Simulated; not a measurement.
Cm13+, 83 electrons, occupied as [Hg] 5f1 6p2.

All-electron calculation, scalar-relativistic Kohn-Sham, LB94 model potential, spin-polarised, spherical densities, finite nucleus; open shells are filled with parallel spins first (spin-orbit coupling, left out, can overturn this in heavy ions); Fermi nuclear charge, rms radius 5.8153 fm. Program: a radial shooting solver on a logarithmic mesh with Libxc functionals.

Energy parts (Ry):
kinetic: 74758.1437
electron-nucleus: -157687.9580
Hartree: 21621.3524
(The LB94 potential has no energy functional, so no total or exchange-correlation energy is given.)

Orbitals (lengths in bohr, moments of r in powers of bohr; <r^-3> diverges for s and p1/2; r(90%) holds 90 % of the orbital's charge):
\begin{tabular}{lrrrrrr}
orbital & occ. & eigenvalue (Ry) & <r> & <r^4> & r(90%) & <r^-3> \\ \hline
1s up & 1 & -9505.694 & 0.01279 & 1.548e-07 & 0.0238 & - \\
1s down & 1 & -9505.693 & 0.01279 & 1.548e-07 & 0.0238 & - \\
2s up & 1 & -1823.309 & 0.05363 & 0.00002073 & 0.0839 & - \\
2s down & 1 & -1823.302 & 0.05363 & 0.00002073 & 0.0839 & - \\
2p up & 3 & -1495.665 & 0.05056 & 0.00001971 & 0.0828 & 57380 \\
2p down & 3 & -1495.655 & 0.05056 & 0.00001971 & 0.0828 & 57380 \\
3s up & 1 & -480.8116 & 0.1385 & 0.0007286 & 0.203 & - \\
3s down & 1 & -480.7988 & 0.1385 & 0.0007286 & 0.203 & - \\
3p up & 3 & -390.7808 & 0.1436 & 0.0008964 & 0.215 & 14150 \\
3p down & 3 & -390.7674 & 0.1436 & 0.0008963 & 0.215 & 14150 \\
3d up & 5 & -317.4420 & 0.1309 & 0.0006958 & 0.202 & 1510 \\
3d down & 5 & -317.4317 & 0.1309 & 0.0006958 & 0.202 & 1510 \\
4s up & 1 & -138.8810 & 0.2988 & 0.01445 & 0.427 & - \\
4s down & 1 & -138.8602 & 0.2988 & 0.01445 & 0.427 & - \\
4p up & 3 & -109.5879 & 0.3234 & 0.02040 & 0.466 & 3787 \\
4p down & 3 & -109.5732 & 0.3235 & 0.02041 & 0.466 & 3786 \\
4d up & 5 & -81.73009 & 0.3344 & 0.02513 & 0.493 & 373.1 \\
4d down & 5 & -81.71800 & 0.3344 & 0.02514 & 0.493 & 372.9 \\
4f up & 7 & -52.88127 & 0.3256 & 0.02648 & 0.501 & 85.63 \\
4f down & 7 & -52.86672 & 0.3257 & 0.02650 & 0.501 & 85.60 \\
5s up & 1 & -44.93871 & 0.6062 & 0.2340 & 0.853 & - \\
5s down & 1 & -44.92396 & 0.6063 & 0.2345 & 0.854 & - \\
5p up & 3 & -35.43014 & 0.6799 & 0.3761 & 0.962 & 988.8 \\
5p down & 3 & -35.41937 & 0.6805 & 0.3775 & 0.963 & 987.6 \\
5d down & 5 & -25.82731 & 0.7724 & 0.6534 & 1.11 & 84.27 \\
5d up & 5 & -25.82341 & 0.7714 & 0.6509 & 1.11 & 84.56 \\
6s down & 1 & -19.32543 & 1.173 & 3.129 & 1.63 & - \\
6s up & 1 & -19.30142 & 1.177 & 3.178 & 1.63 & - \\
5f down & 0 & -16.56378 & 0.9386 & 1.545 & 1.38 & 13.83 \\
5f up & 1 & -16.54645 & 0.9391 & 1.557 & 1.39 & 13.86 \\
6p up & 2 & -16.15678 & 1.333 & 5.226 & 1.85 & 281.7 \\
6p down & 0 & -16.14358 & 1.327 & 5.136 & 1.84 & 287.6 \\
\end{tabular}

The highest occupied level is 6p up at -219.82 eV. The configuration is held as typed, so some empty levels lie below it. For comparison, the ionisation energy in NIST's Atomic Spectra Database is 235 eV (theoretical). In exact Kohn-Sham theory the highest level is minus the ionisation energy, but local and semilocal functionals leave it too shallow, through self-interaction and a potential that decays too fast; potentials with the right tail come closer.

The calculation behind this took 0.29 s (wall time) on one thread (processor not recorded).
